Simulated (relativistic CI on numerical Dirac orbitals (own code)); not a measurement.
Forbidden transitions in Ra⁶¹⁺

Calculated at this level of theory: Dirac-Coulomb-Breit CI, separate exchange-only KLI orbitals for each configuration, model QED, unscaled Slater integrals (own radial code, finite nucleus).

CI space (outside the closed core [Ne]): 3s2 3p6 3d9, 3s2 3p5 3d10, 3s 3p6 3d10, 3s2 3p6 3d8 4s, 3s2 3p6 3d8 4p, 3s2 3p4 3d10 4s, 3s2 3p6 3d8 4d, 3s2 3p4 3d10 4p, 3s2 3p5 3d9 4s, 3s2 3p6 3d8 4f, 3s2 3p4 3d10 4d, 3s2 3p5 3d9 4p, 3s 3p5 3d10 4s, 3s2 3p6 3d7 4s2, 3s 3p5 3d10 4p, 3s2 3p5 3d9 4d. Levels of other configurations are missing.

| λ vac (nm) | Lower | Upper | Type | A (s⁻¹) | E lower (10³ cm⁻¹) | E upper (10³ cm⁻¹) |
| --- | --- | --- | --- | --- | --- | --- |
| 0.37604 | 3s2 3p6 3d9 2D_5/2 [1] | 3s2 3p6 3d8 4d 2F_7/2 [141] | E2 | 1.56e+10 | 0.0 | 26593.2 |
| 0.37757 | 3s2 3p6 3d9 2D_3/2 [2] | 3s2 3p6 3d8 4d 4P_1/2 [188] | E2 | 7.99e+10 | 1239.2 | 27724.3 |
| 0.37769 | 3s2 3p6 3d9 2D_3/2 [2] | 3s2 3p6 3d8 4d 2F_7/2 [187] | E2 | 3.41e+10 | 1239.2 | 27715.7 |
| 0.37825 | 3s2 3p6 3d9 2D_5/2 [1] | 3s2 3p5 3d9 4p 2P_1/2 [125] | E2 | 1.26e+11 | 0.0 | 26437.6 |
| 0.37848 | 3s2 3p6 3d9 2D_5/2 [1] | 3s2 3p6 3d8 4d 4G_9/2 [121] | E2 | 1.86e+10 | 0.0 | 26421.6 |
| 0.38043 | 3s2 3p6 3d9 2D_3/2 [2] | 3s2 3p5 3d9 4p 2G_7/2 [179] | E2 | 9.82e+10 | 1239.2 | 27525.4 |
| 0.38112 | 3s2 3p6 3d9 2D_3/2 [2] | 3s2 3p6 3d8 4d 2D_3/2 [177] | E2 | 2.01e+11 | 1239.2 | 27477.5 |
| 0.38247 | 3s2 3p6 3d9 2D_5/2 [1] | 3s2 3p6 3d8 4d 4P_3/2 [109] | E2 | 1.16e+11 | 0.0 | 26146.0 |
| 0.38286 | 3s2 3p6 3d9 2D_5/2 [1] | 3s2 3p6 3d8 4d 4F_5/2 [107] | E2 | 1.04e+11 | 0.0 | 26119.2 |
| 0.38378 | 3s2 3p6 3d9 2D_5/2 [1] | 3s2 3p5 3d9 4p 2G_9/2 [104] | E2 | 1.25e+11 | 0.0 | 26056.3 |
| 0.38447 | 3s2 3p6 3d9 2D_3/2 [2] | 3s2 3p6 3d8 4d 2F_5/2 [171] | E2 | 5.62e+10 | 1239.2 | 27249.1 |
| 0.39280 | 3s2 3p6 3d9 2D_5/2 [1] | 3s2 3p6 3d8 4d 2D_5/2 [89] | E2 | 3.34e+10 | 0.0 | 25458.2 |
| 0.39442 | 3s2 3p6 3d9 2D_3/2 [2] | 3s2 3p6 3d8 4d 2F_7/2 [141] | E2 | 6.34e+10 | 1239.2 | 26593.2 |
| 0.39451 | 3s2 3p6 3d9 2D_3/2 [2] | 3s2 3p6 3d8 4d 2P_3/2 [140] | E2 | 5.10e+10 | 1239.2 | 26587.4 |
| 0.39475 | 3s2 3p6 3d9 2D_5/2 [1] | 3s2 3p6 3d8 4d 2P_3/2 [86] | E2 | 1.16e+11 | 0.0 | 25332.5 |
| 0.39481 | 3s2 3p6 3d9 2D_3/2 [2] | 3s2 3p6 3d8 4d 2F_5/2 [138] | E2 | 9.09e+10 | 1239.2 | 26567.8 |
| 0.39512 | 3s2 3p6 3d9 2D_3/2 [2] | 3s2 3p6 3d8 4d 2P_1/2 [137] | E2 | 8.40e+10 | 1239.2 | 26547.8 |
| 0.39560 | 3s2 3p6 3d9 2D_5/2 [1] | 3s2 3p6 3d8 4d 2F_7/2 [82] | E2 | 4.96e+10 | 0.0 | 25278.2 |
| 0.39596 | 3s2 3p6 3d9 2D_3/2 [2] | 3s2 3p6 3d8 4d 4D_7/2 [132] | E2 | 2.63e+10 | 1239.2 | 26494.3 |
| 0.39608 | 3s2 3p6 3d9 2D_5/2 [1] | 3s2 3p6 3d8 4d 2D_5/2 [80] | E2 | 5.59e+10 | 0.0 | 25247.2 |
| 0.39649 | 3s2 3p6 3d9 2D_5/2 [1] | 3s2 3p6 3d8 4d 4F_9/2 [79] | E2 | 8.29e+10 | 0.0 | 25221.6 |
| 0.39660 | 3s2 3p6 3d9 2D_3/2 [2] | 3s2 3p6 3d8 4d 4P_3/2 [127] | E2 | 3.78e+10 | 1239.2 | 26453.4 |
| 0.39709 | 3s2 3p6 3d9 2D_3/2 [2] | 3s2 3p6 3d8 4d 4F_7/2 [122] | E2 | 1.98e+10 | 1239.2 | 26422.2 |
| 0.39726 | 3s2 3p6 3d9 2D_5/2 [1] | 3s2 3p6 3d8 4d 2P_3/2 [76] | E2 | 5.03e+10 | 0.0 | 25172.5 |
| 0.46734 | 3s2 3p6 3d9 2D_5/2 [1] | 3s2 3p6 3d8 4s 2G_9/2 [20] | E2 | 2.05e+10 | 0.0 | 21397.8 |
| 0.46906 | 3s2 3p6 3d9 2D_3/2 [2] | 3s2 3p6 3d8 4s 2F_5/2 [33] | E2 | 3.27e+10 | 1239.2 | 22558.5 |
| 0.47055 | 3s2 3p6 3d9 2D_5/2 [1] | 3s2 3p6 3d8 4s 4F_7/2 [15] | E2 | 1.61e+10 | 0.0 | 21251.8 |
| 0.49587 | 3s2 3p6 3d9 2D_3/2 [2] | 3s2 3p6 3d8 4s 2G_7/2 [21] | E2 | 2.63e+10 | 1239.2 | 21406.0 |
| 0.49661 | 3s2 3p6 3d9 2D_5/2 [1] | 3s2 3p6 3d8 4s 2D_3/2 [9] | E2 | 3.48e+10 | 0.0 | 20136.5 |
| 0.49874 | 3s2 3p6 3d9 2D_5/2 [1] | 3s2 3p6 3d8 4s 2F_7/2 [7] | E2 | 4.45e+10 | 0.0 | 20050.7 |

Terms are leading LS components. Brackets give the number of a level in order of energy, since labels repeat. The list gives strong lines, with weight on those to low levels, among the lowest 200 of 499 levels, so that lines to higher ones, which can be the strongest, are missing. Levels whose partners in the same complex of configurations lie outside the list can be far off, and so can their lines. Rates are taken at the computed energies, electric ones in the length gauge.

At this charge energies of transitions that change n are usually good to better than 1 %, and those within a shell (Δn = 0) to a few per cent.

LS names give the leading component of a level, which can be under half, so a name can repeat, a term be missing and a line seem to break the LS rules.

Run time: the run behind this took 0.61 s (wall time) on one thread (processor not recorded).
